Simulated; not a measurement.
Results of a calculation; reference values are marked as such.
These are the eigenvalues of the occupied orbitals of an atom or ion with whole-number occupations (eV). Code: a radial shooting solver on a logarithmic mesh with Libxc functionals. Model: scalar-relativistic Kohn-Sham, LDA (Slater exchange, Perdew-Wang correlation), spin-polarised, spherical densities, finite nucleus; Fermi nuclear charge, rms radius of each element as measured or else 0.836 A^(1/3) + 0.57 fm.

1s down: -109835.8
1s up: -109835.8
2s up: -20377.70
2s down: -20377.68
2p up: -17074.56
2p down: -17074.55
3s up: -5113.074
3s down: -5113.066
3p up: -4190.310
3p down: -4190.301
3d up: -3358.052
3d down: -3358.040
4s up: -1290.284
4s down: -1290.269
4p up: -988.3227
4p down: -988.3078
4d up: -674.0641
4d down: -674.0470
4f up: -337.3613
4f down: -337.3432
5s up: -290.5552
5s down: -290.5092
5p up: -198.1508
5p down: -198.1053
5d up: -98.5612
5d down: -98.5099
6s up: -53.6516
6s down: -53.4373
6p up: -30.9494
6p down: -30.6016
7s up: -10.4492
7s down: -10.0942
6d up: -9.8968

Which element is it, and in what charge state? The configuration may be excited. Open shells, if any, are filled with parallel spins first.

Answer. Z = 90, thorium, charge +1: Th+ in [Rn] 6d1 7s2. The list shows which subshells hold electrons but not how many an open one holds; the 1s level, -4036.4 hartree, gives Z - s = 89.8 by -(Z - s)^2/2, which with screening and relativity narrows Z to a few neighbours, and the depths of the outer levels then fix element, charge and occupations together.

Run time: the calculation behind this took 0.34 s on one thread (processor not recorded).
